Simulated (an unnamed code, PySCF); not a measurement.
Species: CF3O2S, charge 0, multiplicity 2. It need not be the lowest isomer of its formula. SMILES: O=[S](=O)C(F)(F)F
Structure (B3LYP-D3(BJ)/def2-TZVP (unnamed code) minimum search):
```
C
F 1 1.3235
F 1 1.3236 2 110.21
F 1 1.3236 2 110.21 3 121.85
S 1 1.9440 2 109.30 3 -119.07
O 5 1.4513 1 104.72 2 65.01
O 5 1.4513 6 122.47 1 118.59
```
Charge 0, spin multiplicity 2.

Quantity: atomisation energy (electronic, to ground-state atoms), in eV. Cores are frozen in the correlated levels unless marked. UHF or UKS for open shells. Spin-orbit coupling is left out. Non-relativistic. The coupled-cluster limit lacks core correlation, which all-electron functionals hold. CBS marks a two-point X^-3 extrapolation of the correlation energy; Hartree-Fock from the larger set. [CCSD(T)-MP2]/basis is that difference in the basis named.

```tsv
level	program	atomisation energy (eV)
PBE/def2-TZVPD	unnamed code	28.72
r2SCAN-D3(BJ)/def2-TZVPD	unnamed code + dftd3	27.29
B3LYP/def2-TZVPD	unnamed code	25.97
PBE0/def2-TZVP	unnamed code	(withheld)
BHLYP-D4/def2-TZVPD	unnamed code + dftd4	23.62
TPSSh-D4/def2-TZVPD	PySCF + dftd4	26.23
r2SCAN0-D4/def2-TZVPD	unnamed code + dftd4	25.51
M06-2X/def2-TZVPD	PySCF	26.44
HSE06-D3(BJ)/def2-TZVPD	unnamed code + dftd3	(withheld)
LC-wPBE-D4/def2-TZVPD	unnamed code + dftd4	(withheld)
wB97M-V/def2-TZVPD	unnamed code	26.60
B2GP-PLYP-D3(BJ)/def2-TZVPD	unnamed code + dftd3	26.02
B2GP-PLYP-D4/def2-TZVPD	unnamed code + dftd4	26.00
B2GP-PLYP/def2-TZVPD	unnamed code	25.92
B2PLYP-D4/def2-TZVPD	unnamed code + dftd4	26.24
RPA@PBE/cc-pV(Q+d)Z	unnamed code	(withheld)
RI-MP2/CBS(cc-pV(T+d)Z,cc-pV(Q+d)Z)+[CCSD(T)-MP2]/cc-pV(T+d)Z	unnamed code	26.45
```

Question: What belongs in the gaps?

Answer: 
- PBE0/def2-TZVP, atomisation energy (eV): 26.64
- HSE06-D3(BJ)/def2-TZVPD, atomisation energy (eV): 26.78
- LC-wPBE-D4/def2-TZVPD, atomisation energy (eV): 26.90
- RPA@PBE/cc-pV(Q+d)Z, atomisation energy (eV): 23.69
